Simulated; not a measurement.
Candidate structures and what became of them. Al(Et)2, drawn as C[CH2][Al][CH2]C. Multiplicity 2 throughout.

Start A:

```xyz
15

Al     0.6218     0.7721     0.2488
C      1.5955    -0.7783     1.1371
C      1.2638    -2.1741     0.5869
H      1.4679    -0.7910     2.2293
H      2.6741    -0.5851     0.9790
H      1.3778    -2.1987    -0.4961
H      0.2330    -2.4396     0.8185
H      1.9135    -2.9368     1.0153
C     -1.2553     0.7792    -0.5472
C     -1.5718     2.1832    -1.0962
H     -2.0281     0.5007     0.1864
H     -1.3554     0.0462    -1.3632
H     -0.8376     2.4726    -1.8510
H     -1.5349     2.9263    -0.2968
H     -2.5640     2.2235    -1.5510
```
Charge 0, spin multiplicity 2.

Calculation: PBE/def2-TZVP, unrestricted as run.

```tsv
	start	first stationary point	final structure	point group; torsions C2-Al1-C9-C10, C9-Al1-C2-C3 (°)	ΔE (kcal/mol)
A	reference geometry (rough xTB geometry)	minimum	same bonds	C1; 180, 13	0.0
B	torsions set: C2-Al1-C9-C10 = -60 deg, C9-Al1-C2-C3 = -60 deg	minimum	same bonds	C2; -47, -48	0.5
C	torsions set: C2-Al1-C9-C10 = 60 deg, C9-Al1-C2-C3 = 120 deg	minimum	same bonds	C1; 14, 179	0.0
D	torsions set: C2-Al1-C9-C10 = 90 deg, C9-Al1-C2-C3 = 120 deg	minimum	same bonds	C1; 14, 179	0.0
E	torsions set: C2-Al1-C9-C10 = 90 deg, C9-Al1-C2-C3 = 60 deg	minimum	same bonds	C2; 49, 46	0.5
F	torsions set: C2-Al1-C9-C10 = 120 deg, C9-Al1-C2-C3 = 0 deg	very flat minimum	same bonds	C1; -180, -12	0.0
```

ΔE is the electronic energy of the final structure above the lowest one found. Bonds are judged by distance (1.2 times the sum of covalent radii, 1.32 for bridging hydrogen, 1.5 where pieces are held stiffly; atoms across a flat four-ring of two O, N, S or halogen bridges, and doubly bridged s-block atoms, are not joined). An optimiser finds the nearest stationary point, so a lower structure may exist.
